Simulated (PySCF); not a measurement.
# What settings do to a single point of [Ra(H2O)5]2+

The sound run of [Ra(H2O)5]2+ (singlet) uses PySCF 2.14.0, RKS PBE0, Ra CRENBL with ECP78, O def2-SVP, H def2-SVP; non-relativistic Hamiltonian with scalar-relativistic core potentials where named; density fitting; no spin-orbit coupling, grid (50, 194), threshold 1e-8 Eh and 55 cycles, at the relaxed geometry:

```xyz
16

Ra    0.0105    0.0000    0.0000
O     0.0355    0.0275    2.8043
H    -0.4129    0.6351    3.4113
H     0.4568   -0.6124    3.3969
O     0.0355   -0.0275   -2.8043
H    -0.4129   -0.6351   -3.4113
H     0.4568    0.6124   -3.3969
O     2.7918    0.0000    0.0000
H     3.3916   -0.4336   -0.6255
H     3.3916    0.4336    0.6255
O    -1.4236    2.3866   -0.0283
H    -1.1140    3.2843    0.1650
H    -2.3447    2.5198   -0.2990
O    -1.4236   -2.3866    0.0283
H    -2.3447   -2.5198    0.2990
H    -1.1140   -3.2843   -0.1650
```

There Ra1 has a Mulliken charge of 1.32 e and the dipole about the centre of mass is 0.15 D. Each run below changes one thing and starts from free metal ions and neutral atoms unless it says otherwise; with 55 cycles, smearing, a level shift and second-order steps follow where DIIS fails, and their cycles count. Energy shifts count from the sound run.

| change | outcome | cycles | energy shift (eV) | largest force component (eV/Å) | charge on Ra1 (e) | dipole about the centre of mass (D) |
| --- | --- | --- | --- | --- | --- | --- |
| start from a density of up to 30 smeared cycles (not counted) | converged | 4 | 0.0000 | 0.01 | 1.32 | 0.15 |
| H13 put 1.1 Å from Ra1, limit 93 cycles | converged | 12 | 20.62 | 41.12 | 2.04 | 7.37 |
| all coordinates × 1.12 | converged | 8 | 3.42 | 4.17 | 1.42 | 0.15 |

Q: How does the run with this change end: grid (15, 26)?

A: outcome converged, cycles 8, energy shift (eV) -0.46, largest force component (eV/Å) 7.14, charge on Ra1 (e) 1.35, dipole about the centre of mass (D) 0.17.

Unsound on purpose, so not properties of the compound: grid (15, 26); H13 put 1.1 Å from Ra1, limit 93 cycles.

Forces carry noise of the integration grid, about 0.01 to 0.03 eV/Å.

Time and hardware: 6 timed runs behind this (inputs of 16 atoms) needed 3.6 s to 2.4 min of wall time each (median 6.3 s), on 4 threads of AMD EPYC 7R43 (Zen 3). The hosts were shared with other jobs, which can slow a run.
